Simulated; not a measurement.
Reactions of BrH₃SeSi (`[SeH][SiH2]Br`).

Program: an electronic-structure code. Geometries: PBE0-D4/def2-TZVP. ΔE: electronic, gas phase. CCSD(T)/CBS adds triple-zeta CCSD(T) − MP2 to the extrapolated MP2 energy (def2 sets, frozen cores). This one scheme is used for every species, atoms too. DFT in def2-TZVPP. Open shells (•) are unrestricted, without spin–orbit coupling. Spin–orbit coupling would lower the free atoms: a little for Si; clearly for Br, Se. For Br, Se outer-core shells are correlated without core-valence functions, so the limit isn't a true one: a few kJ/mol of doubt a bond, and 10 to 20 or more in all where bonds break to atoms. Scalar relativity is left out up to krypton. Each species was taken in one conformer, which may not be the lowest.

| reaction | ωB97M-V (eV) | MP2/CBS(def2) (eV) | r2SCAN-D4 (eV) | CCSD(T)/CBS(def2) (eV) |
| --- | --- | --- | --- | --- |
| `[SeH][SiH2]Br` → Br• + 3 H• + Se• + Si• | 16.85 | 17.26 | 17.05 | 17.15 |
| `[SeH][SiH2]Br` + `OCF` → `FCO[SiH2][SeH]` + HBr | 0.00 | 0.06 | 0.02 | 0.02 |
| `[SeH][SiH2]Br` → H₂Se + `[SiH]Br` | 2.55 | 2.90 | 2.78 | 2.66 |
| `[SeH][SiH2]Br` + HBr → `Br[SiH2]Br` + H₂Se | -0.31 | -0.30 | -0.29 | -0.29 |
| `[SeH][SiH2]Br` + `BN[SiH3]` → `[SiH3]NB[SeH]` + `[SiH3]Br` | 0.00 | 0.00 | -0.03 | -0.02 |
| `[SeH][SiH2]Br` + CH₃OH → `CO[SiH2][SeH]` + HBr | 0.01 | 0.07 | 0.02 | 0.03 |
| `[SeH][SiH2]Br` + `P[SeH]` → `P[Se][SiH2][SeH]` + HBr | 0.30 | 0.25 | 0.29 | 0.27 |
| `[SeH][SiH2]Br` + `N[SiH3]` → `[SiH3]N[SiH2][SeH]` + HBr | 0.29 | 0.33 | 0.31 | 0.29 |
| `[SeH][SiH2]Br` + `BO` → `BO[SiH2]Br` + H₂Se | -0.28 | -0.22 | -0.23 | -0.26 |
| `[SeH][SiH2]Br` + `[SiH3]C=S` → `S=C[SiH2][SeH]` + `[SiH3]Br` | 0.00 | -0.01 | 0.00 | -0.01 |

Largest T1 diagnostic: 0.015, for `[SiH3]C=S`.

Wall-clock times of runs on species here (2 to 11 atoms): PBE0-D4/def2-TZVPP single point (20 runs), 0.5 to 19 s each; B97M-V/def2-TZVPP single point (16 runs), 1.4 to 33 s each; PBE0-D4/def2-TZVP relaxation (20 runs), 2.5 s to 3.4 min each; PBE0-D4/def2-TZVP vibrational analysis (16 runs), 3.5 s to 7.7 min each. They ran on 2 to 4 threads of various AMD EPYC, Arm Neoverse and Intel Xeon processors (where recorded). Some hosts were shared with other jobs. The program was a development build.
